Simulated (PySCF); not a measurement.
Structure and specific rotation at 589.3 nm (origin-invariant length gauge)

Theory: TDDFT CAM-B3LYP/def2-SVPD circular dichroism and optical rotation, one conformer, gas phase (PySCF). Geometry: GFN2-xTB.

Each molecule in one low-energy conformer. The parent is CC(=S)[C@@H](C)[C@@H](C)F.

The molecule is flexible and this is one conformer; a measurement averages over conformers.

**Question.** How does the specific rotation at 589.3 nm (origin-invariant length gauge) change along this series?
- CC(=S)[C@@H](C)[C@@H](C)F (base)
- CC(=S)[C@@H](C)[C@H](C)F (diastereomer)

**Answer.** 
| molecule | [α]589 (deg dm⁻¹ (g/mL)⁻¹) | S1 (eV) | R(S1), velocity form (10⁻⁴⁰ esu² cm²) |
| --- | --- | --- | --- |
| CC(=S)[C@@H](C)[C@@H](C)F | -709.3 | 2.55 | -5.6 |
| CC(=S)[C@@H](C)[C@H](C)F | -280.2 | 2.51 | -1.8 |

The specific rotation at 589.3 nm (origin-invariant length gauge) is lowest for CC(=S)[C@@H](C)[C@@H](C)F and highest for CC(=S)[C@@H](C)[C@H](C)F.

Cost: of two timed runs behind this (inputs of 19 atoms), the shorter took 5 min of wall time and the longer 5.4 min, on one thread of Arm Neoverse V1. The hosts were shared with other jobs.
